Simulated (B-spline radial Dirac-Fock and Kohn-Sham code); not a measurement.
## Lr⁶⁺: non-radiative channels of the N1 vacancy

System: the Lr⁶⁺ ion, 1s2 2s2 2p6 3s2 3p6 3d10 4s2 4p6 4d10 4f14 5s2 5p6 5d10 5f11 6s2 6p6.

Model: one-electron (LDA, Dirac) transition rates at Dirac-Fock energies. Program: a B-spline atomic structure program. Kinetic energies are configuration averages from the vacuum level; the two-hole energies are estimated from single-hole states.

```csv
transition,kinetic energy (eV),width (meV),share (%)
N1-N3O1,10.11,745,5.6
N1-N2O6,84.89,1090,8.3
N1-N2O7,88.09,1190,9.0
N1-N2P3,89.90,268,2.0
N1-N3O2,101.3,959,7.3
N1-N3O3,222.0,648,4.9
N1-N4O1,340.8,350,2.7
N1-N3O4,357.8,516,3.9
N1-N3O5,376.3,638,4.8
N1-N5O1,418.9,480,3.6
N1-N6N7,–,336,2.5
N1-N7N7,–,301,2.3
N1-N6O1,–,421,3.2
N1-N7O1,–,540,4.1
N1-N6O3,–,326,2.5
N1-N7O3,–,314,2.4
```

A dash stands for an energy that rests on an unreliable hole state.

Coster-Kronig rates are the weakest part of this model and often come out 1.5 to 2.5 times too large. The listed channels hold 69 % of the non-radiative rate. Summed by principal shells, of 13.2 eV in all: NNO 74.2 %, NNP 12.0 %, NNN 8.6 %, NOO 4.3 %, NOP 0.8 %.

Values without a named source are computed, but for edge energies of neutral atoms, which are taken from tables.
